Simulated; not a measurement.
Results of a calculation; reference values are marked as such.
Np2+, configuration [Xe] 4f14 5d10 5f7 6p6 (not the ground configuration). Code: a radial shooting solver on a logarithmic mesh with Libxc functionals. Model: scalar-relativistic Kohn-Sham, LDA (Slater exchange, Perdew-Zunger correlation), spin-polarised, spherical densities, point nucleus; open shells are filled with parallel spins first (spin-orbit coupling, left out, can overturn this in heavy ions).

Unscreened Slater integrals over Kohn-Sham orbitals (hartree). They are taken over the spin-up orbitals.

| integral | value |
|---|---|
| F0(5f,5f) | 0.63340 |
| F2(5f,5f) | 0.30726 |
| F4(5f,5f) | 0.19756 |
| F6(5f,5f) | 0.14389 |
| F0(5f,6p) | 0.54665 |
| F2(5f,6p) | 0.25367 |
| G2(5f,6p) | 0.18682 |
| G4(5f,6p) | 0.13445 |
| F0(5f,5d) | 0.76968 |
| F2(5f,5d) | 0.34681 |
| F4(5f,5d) | 0.21839 |
| G1(5f,5d) | 0.39946 |
| G3(5f,5d) | 0.24510 |
| G5(5f,5d) | 0.17423 |
| F0(5f,5p) | 0.80004 |
| F2(5f,5p) | 0.32494 |
| G2(5f,5p) | 0.24738 |
| G4(5f,5p) | 0.16793 |
| F0(6p,6p) | 0.50337 |
| F2(6p,6p) | 0.27523 |
| F0(6p,5d) | 0.61521 |
| F2(6p,5d) | 0.20329 |
| G1(6p,5d) | 0.060681 |
| G3(6p,5d) | 0.057561 |
| F0(6p,5p) | 0.62809 |
| F2(6p,5p) | 0.17373 |
| G0(6p,5p) | 0.029540 |
| G2(6p,5p) | 0.040473 |
| F0(5d,5d) | 1.0353 |
| F2(5d,5d) | 0.54795 |
| F4(5d,5d) | 0.37283 |
| F0(5d,5p) | 1.1130 |
| F2(5d,5p) | 0.58048 |
| G1(5d,5p) | 0.72394 |
| G3(5d,5p) | 0.45612 |
| F0(5p,5p) | 1.2162 |
| F2(5p,5p) | 0.65537 |

Derived for the open shells (J is the average intra-shell exchange parameter used in DFT+U). 5f: F4/F2 = 0.643, F6/F2 = 0.468, J = (286 F2 + 195 F4 + 250 F6)/6435 = 0.02523 hartree.

Run time: the run behind this took 0.34 s on one thread of Arm Neoverse V2. The host was shared, so the time is rough.
